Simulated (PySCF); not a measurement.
Compound: C3H9BO.
Bonds: C1–B2, B2–C3, B2–C4, C4–O5. Hydrogens: H6, H7, H8 on C1; H9, H10, H11 on C3; H12, H13 on C4; H14 on O5.

The closed-shell SCF was solved with PySCF and density fitting under several settings on one GFN2-xTB geometry (grid level 2 and gas phase unless stated).

```
                                 settings  basis functions  SCF cycles     E (Eh)  HOMO (eV)  LUMO (eV)  dipole (D)
                            PBE0/pcSseg-1              130          12  -219.5181      -7.60      -0.28        1.55
                           PBE0/def2-SVPD              175          12  -219.4012      -7.85      -0.30        1.48
PBE0/def2-SVPD, energy threshold 1e-07 Eh              175           8  -219.4012      -7.85      -0.30        1.48
```

Q: Estimate the rows for these settings: (1) wB97X-D/def2-SVP, damping 0.1 at the start, DIIS from the seventh cycle; (2) LDA/aug-cc-pVDZ, IEF-PCM water, fitting basis def2-universal-jkfit.

A: 
```
                                                               settings  basis functions  SCF cycles     E (Eh)  HOMO (eV)  LUMO (eV)  dipole (D)
wB97X-D/def2-SVP, damping 0.1 at the start, DIIS from the seventh cycle              115          13  -219.5803      -9.38       1.78        1.48
     LDA/aug-cc-pVDZ, IEF-PCM water, fitting basis def2-universal-jkfit              196          10  -217.8692      -6.29      -1.43        1.98
```

Q: Over all rows, what range does the HOMO–LUMO gap span?

A: From 4.86 eV (LDA/aug-cc-pVDZ, IEF-PCM water, fitting basis def2-universal-jkfit) to 11.16 eV (wB97X-D/def2-SVP, damping 0.1 at the start, DIIS from the seventh cycle). The functional of the narrowest has no exact exchange, that of the widest range-separated exact exchange.

Q: Compare two rows with the functional PBE0: PBE0/pcSseg-1 and PBE0/def2-SVPD, energy threshold 1e-07 Eh. Which energy is lower, and by how much?

A: PBE0/pcSseg-1 (130 functions) lies 0.1169 Eh or 73 kcal/mol below PBE0/def2-SVPD, energy threshold 1e-07 Eh (175 functions). The smaller set gives the lower energy; the two sets aren't nested, so the variational bound doesn't order them by size.

wB97X-D ran without the empirical dispersion term, which would shift the total energy alone. Cycle counts include a coarse-grid stage where the run had one. Geometry: GFN2-xTB, one conformer.

Conformer computed: `[CH3:1][B:2]([CH3:3])[CH2:4][OH:5]`: C1–B2–C4–O5 176°, H–O5–C4–B2 179°.

Wall time of the runs with 14 atoms in the input: TDDFT LDA/aug-cc-pVDZ, 11 s; wB97X-D/def2-SVP NMR shielding, 11 s; PBE0/pcSseg-1 NMR shielding, 16 s; TDDFT PBE0/def2-SVPD (2 runs), 20 to 21 s each. They ran on one thread of Arm Neoverse V1 or Intel Xeon Platinum 8488C. This isn't a like-for-like benchmark. The hosts were shared, so the times are rough.
